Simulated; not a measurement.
```yaml
crystal:
  periodic: [false, false, false]
  atoms:
    - {symbol: Hf, position_ang: [0.409577, 0.000308, 0.001988]}
    - {symbol: C, position_ang: [-1.554257, 0.177948, 1.552732]}
    - {symbol: C, position_ang: [-0.638627, 1.193754, 1.953226]}
    - {symbol: C, position_ang: [0.532047, 0.554460, 2.469434]}
    - {symbol: C, position_ang: [0.341055, -0.853609, 2.382919]}
    - {symbol: C, position_ang: [-0.943152, -1.089753, 1.799939]}
    - {symbol: H, position_ang: [-2.556665, 0.340647, 1.138615]}
    - {symbol: H, position_ang: [-0.794969, 2.277263, 1.877194]}
    - {symbol: H, position_ang: [1.425045, 1.065917, 2.847797]}
    - {symbol: H, position_ang: [1.056826, -1.623854, 2.691454]}
    - {symbol: H, position_ang: [-1.386046, -2.074004, 1.600406]}
    - {symbol: C, position_ang: [-1.398057, -0.628412, -1.597094]}
    - {symbol: C, position_ang: [-0.207546, -1.183269, -2.148645]}
    - {symbol: C, position_ang: [0.649723, -0.104224, -2.521890]}
    - {symbol: C, position_ang: [-0.021230, 1.119323, -2.228684]}
    - {symbol: C, position_ang: [-1.281304, 0.799888, -1.641410]}
    - {symbol: H, position_ang: [-2.262965, -1.195409, -1.230901]}
    - {symbol: H, position_ang: [0.024568, -2.249936, -2.249356]}
    - {symbol: H, position_ang: [1.657374, -0.201963, -2.944863]}
    - {symbol: H, position_ang: [0.373375, 2.126604, -2.403573]}
    - {symbol: H, position_ang: [-2.040967, 1.522206, -1.317167]}
    - {symbol: C, position_ang: [1.779636, 1.766923, 0.011695]}
    - {symbol: N, position_ang: [2.512825, 2.691437, 0.027003]}
    - {symbol: C, position_ang: [1.791901, -1.756778, -0.020679]}
    - {symbol: N, position_ang: [2.531822, -2.675437, -0.050170]}
basis:
  gaussian: {orbitals: def2-TZVP, fitting: {mean_field: def2-universal-jkfit}}
hamiltonian: {xc: {name: B3LYP}}
scf: {omitted_lower_state_checks: [starts]}
output: {forces: true}
```

```sh
$ dft run in.yaml --threads 2 --pin off --events-out ev --progress --plain --max-ram 22528MiB --backend cuda --devices 0, --max-vram 18GiB
```

It prints (some lines left out):

```
Functional definition: B3LYP
1461 factors; integrals over basis functions are off by at most 4.2e-1 eV
mean field evaluation 1: about -16871.6481 eV, gradient 1.1e2 eV
mean field evaluation 2: about -16780.3207 eV, gradient 2.3e2 eV
mean field evaluation 4: about -16899.0448 eV, gradient 3.2e1 eV
mean field evaluation 8: about -16901.2082 eV, gradient 2.7e-1 eV
mean field evaluation 16: about -16901.1939 eV, gradient 5.3e-4 eV
mean field -16901.19389999 eV, -621.1074197840 hartree, gradient 2.6e-5 eV, S^2 0.000000; 0 other end points of the search recorded, 0 dependent functions left out
reference -16901.19427218 eV, -621.1074334619 hartree; 54, 54 occupied and 480, 480 virtual orbitals, 1461 factors
Total energy: -16901.19427218 eV, -621.1074334619 hartree
Atom 0 at     0.409577     0.000308     0.001988 Å, force    -0.067516    -0.001054    -0.002013 eV/Å
Atom 1 at    -1.554257     0.177948     1.552732 Å, force    -0.030079     0.025492     0.135201 eV/Å
Atom 2 at    -0.638627     1.193754     1.953226 Å, force    -0.072795    -0.014611     0.072359 eV/Å
Atom 3 at     0.532047     0.554460     2.469434 Å, force    -0.012329    -0.071820     0.092491 eV/Å
Atom 4 at     0.341055    -0.853609     2.382919 Å, force    -0.019977     0.066740     0.116058 eV/Å
Atom 5 at    -0.943152    -1.089753     1.799939 Å, force    -0.050617    -0.006246     0.082391 eV/Å
Atom 6 at    -2.556665     0.340647     1.138615 Å, force     0.599052    -0.096816     0.241631 eV/Å
Atom 7 at    -0.794969     2.277263     1.877194 Å, force     0.090740    -0.637891     0.046799 eV/Å
Atom 8 at     1.425045     1.065917     2.847797 Å, force    -0.528784    -0.305823    -0.229947 eV/Å
Atom 9 at     1.056826    -1.623854     2.691454 Å, force    -0.422343     0.461332    -0.197522 eV/Å
Atom 10 at    -1.386046    -2.074004     1.600406 Å, force     0.254975     0.578036     0.123630 eV/Å
Atom 11 at    -1.398057    -0.628412    -1.597094 Å, force    -0.022976    -0.058099    -0.126096 eV/Å
Atom 12 at    -0.207546    -1.183269    -2.148645 Å, force    -0.071615     0.024355    -0.086684 eV/Å
Atom 13 at     0.649723    -0.104224    -2.521890 Å, force    -0.024030     0.019831    -0.068416 eV/Å
Atom 14 at    -0.021230     1.119323    -2.228684 Å, force    -0.054194    -0.037657    -0.103948 eV/Å
Atom 15 at    -1.281304     0.799888    -1.641410 Å, force    -0.026319     0.051300    -0.115803 eV/Å
Atom 16 at    -2.262965    -1.195409    -1.230901 Å, force     0.511064     0.337203    -0.220248 eV/Å
Atom 17 at     0.024568    -2.249936    -2.249356 Å, force    -0.131476     0.635384     0.071349 eV/Å
Atom 18 at     1.657374    -0.201963    -2.944863 Å, force    -0.594877     0.058127     0.246442 eV/Å
Atom 19 at     0.373375     2.126604    -2.403573 Å, force    -0.227742    -0.602368     0.119619 eV/Å
Atom 20 at    -2.040967     1.522206    -1.317167 Å, force     0.445718    -0.428378    -0.197545 eV/Å
Atom 21 at     1.779636     1.766923     0.011695 Å, force     1.691026     2.022257     0.032477 eV/Å
Atom 22 at     2.512825     2.691437     0.027003 Å, force    -1.465155    -1.820131    -0.031685 eV/Å
Atom 23 at     1.791901    -1.756778    -0.020679 Å, force     1.702229    -2.000711    -0.064472 eV/Å
Atom 24 at     2.531822    -2.675437    -0.050170 Å, force    -1.471982     1.801548     0.063934 eV/Å
Dipole moment:    -1.567591    -0.004450     0.004849 e Å
Checks for a lower state left out: starts
```

Run time 4.5 s (2 threads of AMD EPYC 7R13 on a shared host and a share (18 GiB) of an NVIDIA H100 80GB HBM3), peak host memory 1.1 GiB.

In the def2 sets Hf takes a core potential; there is no spin–orbit coupling. B3LYP takes the VWN-RPA correlation.
